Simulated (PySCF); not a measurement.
# Vertical ionisation of several complexes

Computed with PySCF 2.14.0, BP86, def2-SVP on the ligands and scalar-relativistic core potentials on the metal (def2; Stuttgart 1997 for actinides; CRENBL for Ra), no spin-orbit coupling, vacuum. One electron is taken off at the relaxed geometry; the lower of the one or two spin states computed is given. Charges are Mulliken's.

```
 compound    state     point group  M–first ligand (Å)  ionisation energy (eV)  −ε(HOMO) (eV)  state after  change of charge on M (e)  spin on M after (e)
Pt(C2H4)2  singlet             D2d               2.145                    8.44           5.07      doublet                       0.42                 0.91
Tl(CH3)I2  singlet              Cs               2.240                    8.80           6.22      doublet                       0.08                 0.00
  Ra(CN)2  singlet             C2v               2.732                    9.10           6.38      doublet                       0.36                 0.06
ThO2(N2)5  singlet              Cs               1.934                    7.25           4.61      doublet                       0.57                 0.32
  Ra(SH)2  singlet  C2, nearly C2v               2.946                    7.46           4.91      doublet                       0.40                 0.01
```

(1) What follows for compound ThO2, state singlet, point group C2v, M–first ligand (Å) 1.907?

One start shape was tried for each compound. Distances are means of the shortest metal–ligand contacts. Small gap, closed shell not tested for a spin-broken solution: ThO2(N2)5. Open shells may have lower solutions than those found. Not shown here to be minima: Ra(CN)2, ThO2(N2)5. Where the spin on M lies well between 0 and 1 the hole is shared, which such functionals overdo.

## Answers

(1) ionisation energy (eV): 8.79, −ε(HOMO) (eV): 5.37, state after: doublet, change of charge on M (e): 0.71, spin on M after (e): 0.16.

Cost: 17 timed runs behind this (inputs of 3 to 13 atoms) needed 11 s to 3.8 min of wall time each (median 44 s), on 2 to 4 threads of various AMD EPYC, Arm Neoverse and Intel Xeon processors. The hosts were shared with other jobs.
